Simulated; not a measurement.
Values are calculated unless marked as measured or tabulated.
Species: Mc. Configuration: [Rn] 5f14 6d10 7s2 7p3 (a chosen configuration; the ground configuration is not known).

Code: a radial shooting solver on a logarithmic mesh with Libxc functionals. Model: Dirac Kohn-Sham, PBE, spin-unpolarised, spherical densities, finite nucleus; open shells are shared between the two j in proportion to 2j + 1; Fermi nuclear charge, rms radius 6.1 fm (estimated from 0.836 A^(1/3) + 0.57 fm).

Energy parts (hartree):
total: -50979.8003
kinetic: 75158.8101
electron-nucleus: -143372.0842
Hartree: 17976.5713
exchange-correlation: -743.0976

Orbitals (lengths in bohr, moments of r in powers of bohr):
orbital,occ.,eigenvalue (hartree),<r>,<r^4>,<r^2>,small-component weight
1s1/2,2,-7566.421,0.009320,5.250e-08,0.0001280,2.20e-01
2s1/2,2,-1558.136,0.03817,6.154e-06,0.001805,5.49e-02
2p1/2,2,-1523.514,0.02928,3.120e-06,0.001141,5.58e-02
2p3/2,4,-1058.693,0.04324,0.00001039,0.002288,4.11e-02
3s1/2,2,-420.2411,0.1017,0.0002238,0.01203,1.93e-02
3p1/2,2,-402.1928,0.09357,0.0001777,0.01041,1.95e-02
3p3/2,4,-289.2829,0.1185,0.0004215,0.01638,1.51e-02
3d3/2,4,-259.9590,0.1008,0.0002518,0.01195,1.50e-02
3d5/2,6,-241.3698,0.1074,0.0003113,0.01344,1.41e-02
4s1/2,2,-121.7761,0.2183,0.004190,0.05408,7.58e-03
4p1/2,2,-112.6789,0.2133,0.003982,0.05209,7.54e-03
4p3/2,4,-80.22478,0.2583,0.008321,0.07592,5.85e-03
4d3/2,4,-65.87215,0.2494,0.007795,0.07169,5.61e-03
4d5/2,6,-60.79483,0.2611,0.009256,0.07834,5.28e-03
4f5/2,6,-42.00057,0.2401,0.007403,0.06643,4.92e-03
4f7/2,8,-40.49360,0.2455,0.008016,0.06932,4.78e-03
5s1/2,2,-32.54287,0.4301,0.05952,0.2072,2.92e-03
5p1/2,2,-28.37966,0.4353,0.06395,0.2133,2.82e-03
5p3/2,4,-18.91112,0.5223,0.1315,0.3062,2.13e-03
5d3/2,4,-12.79495,0.5488,0.1694,0.3412,1.88e-03
5d5/2,6,-11.48114,0.5740,0.2024,0.3729,1.75e-03
5f5/2,6,-4.20288,0.6502,0.3886,0.4892,1.32e-03
5f7/2,8,-3.91128,0.6654,0.4276,0.5124,1.27e-03
6s1/2,2,-6.39995,0.8651,0.9659,0.8333,9.10e-04
6p1/2,2,-4.83286,0.9148,1.240,0.9353,8.15e-04
6p3/2,4,-2.72337,1.137,3.003,1.445,5.40e-04
6d3/2,4,-0.89093,1.419,8.489,2.300,3.44e-04
6d5/2,6,-0.70990,1.521,11.53,2.652,2.99e-04
7s1/2,2,-0.66462,2.067,34.76,4.804,1.63e-04
7p1/2,1,-0.31323,2.503,84.05,7.164,1.08e-04
7p3/2,2,-0.12139,3.633,412.2,15.33,4.68e-05

The highest occupied level is 7p3/2 at -3.303 eV. The electron density at the nucleus is 4.61e+07 e/bohr^3.

Timing: the run behind this took 0.28 s of wall time on one thread (processor not recorded).
